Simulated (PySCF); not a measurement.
C₂H₅ (SMILES [CH2-]C), charge -1, singlet, geometry from GFN2-xTB; MP2/def2-SV(P) run with PySCF.

A correct input:

Input for PySCF:
```python
from pyscf import gto, scf, mp

mol = gto.Mole()
mol.atom = '''
C 
C  1 1.526193
H  1 1.139026 2 106.080847
H  1 1.139026 3 102.607665 2 -111.092392
H  2 1.133778 1 118.732371 4 54.316768
H  2 1.102399 5 105.010768 1 -123.926728
H  2 1.102399 6 106.535383 5 111.058971
'''
mol.basis = 'def2-sv(p)'
mol.charge = -1
mol.spin = 0
mol.verbose = 4
mol.build()

mf = scf.RHF(mol)
mf.kernel()

pt = mp.MP2(mf)
pt.kernel()
print('E(MP2) = %.10f' % pt.e_tot)
```

It converges to -78.71280 Eh.

Edit:
```diff
 mf = scf.RHF(mol)
-mf.kernel()
```

### Question
Predict the outcome of the edited job.

### Answer
The SCF wasn't run ahead of the correlated step. The program accepts it and gives the same energy as the correct input, -78.71280 Eh, so here the slip does no harm.

Edit:
```diff
 mol.basis = 'def2-sv(p)'
-mol.charge = -1
+mol.charge = 0
 mol.spin = 0
```

### Question
What does the program do after this edit?

### Answer
The charge was typed as 0. The program stops before any SCF cycle: `RuntimeError: Electron number 17 and spin 0 are not consistent`.

Edit:
```diff
 mol.basis = 'def2-sv(p)'
-mol.charge = -1
 mol.spin = 0
```

### Question
What does the program do after this edit?

### Answer
The charge was left out. The program stops before any SCF cycle: `RuntimeError: Electron number 17 and spin 0 are not consistent`.

Edit:
```diff
 mol.spin = 0
+mol.max_memory = 4
 mol.build()
```

### Question
What does the program do after this edit?

### Answer
max_memory was typed in GB, but PySCF reads MB. The program accepts it and gives the same energy as the correct input, -78.71280 Eh, so here the slip does no harm.
